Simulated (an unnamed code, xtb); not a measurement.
## Redistribution: CBr2Cl2 + CH3I → CHBrCl2 + CH2BrI

Species: CBr2Cl2 (dibromodichloromethane) `ClC(Cl)(Br)Br`, singlet; CH3I (methyl iodide) `CI`, singlet; CHBrCl2 (bromodichloromethane) `ClC(Cl)Br`, singlet; CH2BrI (bromoiodomethane) `BrCI`, singlet. The partners trade Br for H; both sit on C, so the bond types are kept.

Shapes, held fixed at every level: PBE0-D4/def2-TZVP. Programs: unnamed code, xtb 6.7.1. The zero-point and thermal change to 298 K, harmonic and unscaled (PBE0-D4/def2-TZVP), is +3.7 kJ/mol.

```csv
level,kind,ΔH(298 K) (kJ/mol),less CCSD(T)/def2-TZVPP,core time (sum over the molecules)
GFN1-xTB,semi-empirical,+16.2,+36.6,–
SPW92/def2-TZVPP,LDA,-13.6,+6.8,14 s
PBE-D4/def2-TZVPP,GGA,-16.7,+3.7,20 s
r2SCAN-D4/def2-TZVPP,meta-GGA,-18.3,+2.1,42 s
BHLYP-D4/def2-TZVPP,global hybrid,-24.5,-4.1,33 s
B2PLYP/def2-TZVPP,double hybrid,-21.9,-1.5,49 s
MP2/def2-SVP,perturbation theory,-8.4,+12.0,–
MP2/def2-TZVPP,perturbation theory,-14.2,+6.2,–
CCSD(T)/def2-TZVPP,coupled cluster or CI,-20.4,0.0,4.9 min
```

The highest level, CCSD(T)/def2-TZVPP, gives ΔH(298 K) = -20.4 kJ/mol; the levels span -24.5 to +16.2. They disagree on the sign: 1 of 9 are positive. The column of differences is taken from that level and isn't an error. No measured value is set beside it here. For atoms past krypton def2 sets carry core potentials with scalar relativity. Relativity is left out for Br unless named. Correlated rows may include outer-core shells of Br, I, which these sets cover unevenly. Core time is wall time times threads, on shared x86 and Arm servers, and rough.

Timing: 50 timed runs behind this, on 1 to 4 threads of various AMD EPYC, Arm Neoverse and Intel Xeon processors (where recorded). Of these: PBE0-D4/def2-TZVP vibrational analysis in the unnamed code (4 runs, 5 atoms), 15 to 65 s each on 2 to 4 threads. Each time covers all that its run computed. Some hosts were shared, so the times are rough. The unnamed code was a development build.
